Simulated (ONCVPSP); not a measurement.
uranium, ONCV: configuration errors across variants

```
Element                 : uranium
Generator               : ONCVPSP 4.0.1
Type                    : optimised norm-conserving Vanderbilt (ONCV)
Functional              : LDA (Perdew-Zunger)
Relativity              : scalar-relativistic
Frozen core             : [Xe] 4f14 5d10
Valence charge          : 14
Reference configuration : 5f3 6s2 6p6 6d1 7s1.5 (charge +0.5)
Partial waves           : 6s+7s: rc 2.30 bohr, ncon 4, nbas 8, qcut 5.5 1/bohr, 3 projectors, debl 0.8 Ha; 6p: rc 1.85 bohr, ncon 3, nbas 7, qcut 5.3 1/bohr, 2 projectors, debl 0.8 Ha; 6d: rc 4.00 bohr, ncon 4, nbas 9, qcut 4.6 1/bohr, 3 projectors, debl 1.8 Ha; 5f: rc 1.40 bohr, ncon 3, nbas 7, qcut 7.5 1/bohr, local
Local potential         : the f channel
Core correction         : Teter function fitted to the true core (icmod 2), fcfact 0.2
```

In the p channel the program set the typed energies aside and used -0.967, 0.250 Ha.

All-electron excitation energies from the reference (eV): (1) 5f3 6s2 6p6 6d1 7s2 -2.819; (2) 5f3 6s2 6p6 6d1 7s1 4.112; (3) 5f3 6s2 6p6 6d1 7s0 16.458; (4) 5f4 6s2 6p6 6d0 7s1 3.525.

3 further variants failed, have other tests or another functional or relativity, and are left out.

Errors AE − PS in meV (a dash: test not solved or not reliable):

```tsv
change	(1)	(2)	(3)	(4)	bound ghosts	GHOST(+) flags above zero
base	+1.6	-2.2	-9.1	-67	none	s, p, d
p: rc 2.02	+1.6	-2.2	-9.1	-63	none	s, p, d
f: nproj 1; local potential polynomial inside 1.35 bohr (lpopt 1, dvloc0 0 Ha)	+1.6	-2.2	-9.1	-59	none	s, p
```

Task: Give the same row for: core correction Teter function, fcfact 3.75, rcfact 1.45.

Result: +1.5, -2.3, -9.5, -66; bound ghosts: none; GHOST(+) flags above zero: s, p, d.

Cost: 4 timed runs behind this took 4.8 to 5 s of wall time each, on one thread (processor not recorded).
